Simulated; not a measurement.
The numbers below are computed, except where a source is named.
Species: F. Configuration: [He] 2s2 2p5.

Code: a radial shooting solver on a logarithmic mesh with Libxc functionals. Model: scalar-relativistic Kohn-Sham, r2SCAN, spin-polarised, spherical densities, finite nucleus; open shells are filled with parallel spins first; meta-GGA in the generalised Kohn-Sham scheme; Fermi nuclear charge, rms radius 2.8976 fm.

Energy parts (Ry):
| part | energy |
|---|---|
| total | -199.59474 |
| kinetic | 199.44142 |
| electron-nucleus | -478.01908 |
| Hartree | 99.55509 |
| exchange-correlation | -20.57216 |

Orbitals (lengths in bohr, moments of r in powers of bohr; r(max) is where P^2 peaks):
orbital,occ.,eigenvalue (Ry),<r^2>,<r^4>,r(max)
1s up,1,-49.24960,0.04197,0.004629,0.1144
1s down,1,-49.17828,0.04181,0.004584,0.1143
2s up,1,-2.39388,1.205,2.907,0.7606
2s down,1,-2.23272,1.247,3.152,0.7669
2p up,3,-0.92388,1.532,6.207,0.7054
2p down,2,-0.76124,1.699,7.961,0.7202

The highest occupied level is 2p down at -10.357 eV. The spin density at the nucleus is 0.0554 e/bohr^3 (1s -0.4326, 2s 0.4879). For comparison, the ionisation energy in NIST's Atomic Spectra Database is 17.423 eV (measured). In exact Kohn-Sham theory the highest level is minus the ionisation energy, but local and semilocal functionals leave it too shallow, through self-interaction and a potential that decays too fast; potentials with the right tail come closer. The electron density at the nucleus is 464.8 e/bohr^3 (large components only). Spin moment in Bohr magnetons: 1. Summed over all electrons, <r^2> = 10.53 bohr^2, which gives a Langevin (diamagnetic) susceptibility term of -8.34 x 10^-6 cm^3/mol. The density falls to 0.001 e/bohr^3 at r = 3.09 bohr.

The run behind this needed 0.09 s of wall time on one thread (processor not recorded).
